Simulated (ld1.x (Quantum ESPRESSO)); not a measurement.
## uranium (U): ultrasoft pseudisation with PBEsol, scalar-relativistic reference atom.

ld1.x (Quantum ESPRESSO) 7.5 input, shortened:

```
&input
   title='U', zed=92., rel=1, dft='PBESOL', iswitch=3,
   config='[Rn] 5f3 6d1 7s1.75 7p0.25'
 /
 &inputp
   pseudotype=3, tm=.true., lloc=-1, rcloc=2.55,
   nlcc=.true., rcore=1.45,
   which_augfun='PSQ', rmatch_augfun=1.10
 /
8
6S  1  0   2.00   0.00  2.70  2.95  0.0
7S  2  0   1.75   0.00  2.70  2.95  0.0
6P  2  1   6.00   0.00  2.40  3.20  0.0
7P  3  1   0.25   0.00  2.40  3.20  0.0
6D  3  2   1.00   0.00  3.45  3.70  0.0
6D  3  2   0.00   0.60  3.45  3.70  0.0
5F  4  3   3.00   0.00  1.10  1.45  0.0
5F  4  3   0.00   0.25  1.10  1.45  0.0
 &test
   configts(1)='5f3 6s2 6p6 6d1 7s1.75 7p0.25'
 /
```

All-electron outer shells of the reference configuration (PBEsol, scalar-relativistic, ld1.x):

```json
{"shell": "5p", "level (eV)": "-207.49", "outermost node (bohr)": "0.41", "outermost maximum (bohr)": "0.71"}
{"shell": "5d", "level (eV)": "-99.30", "outermost node (bohr)": "0.43", "outermost maximum (bohr)": "0.80"}
{"shell": "6s", "level (eV)": "-48.28", "outermost node (bohr)": "0.78", "outermost maximum (bohr)": "1.35"}
{"shell": "6p", "level (eV)": "-23.62", "outermost node (bohr)": "0.89", "outermost maximum (bohr)": "1.61"}
{"shell": "7s", "level (eV)": "-4.50", "outermost node (bohr)": "1.75", "outermost maximum (bohr)": "3.46"}
{"shell": "5f", "level (eV)": "-3.72", "outermost node (bohr)": "0.44", "outermost maximum (bohr)": "1.07"}
{"shell": "6d", "level (eV)": "-2.63", "outermost node (bohr)": "1.07", "outermost maximum (bohr)": "2.41"}
{"shell": "7p", "level (eV)": "-1.31", "outermost node (bohr)": "2.21", "outermost maximum (bohr)": "4.91"}
```

(1) Does this generation succeed?

## Answers

(1) No. ld1.x (Quantum ESPRESSO) 7.5 stopped with "find_q: problem finding q": no Bessel wave vectors were found that match the logarithmic derivative at the chosen radius.

Run time: the run behind this lasted 0.23 s of wall time on one thread (processor not recorded).
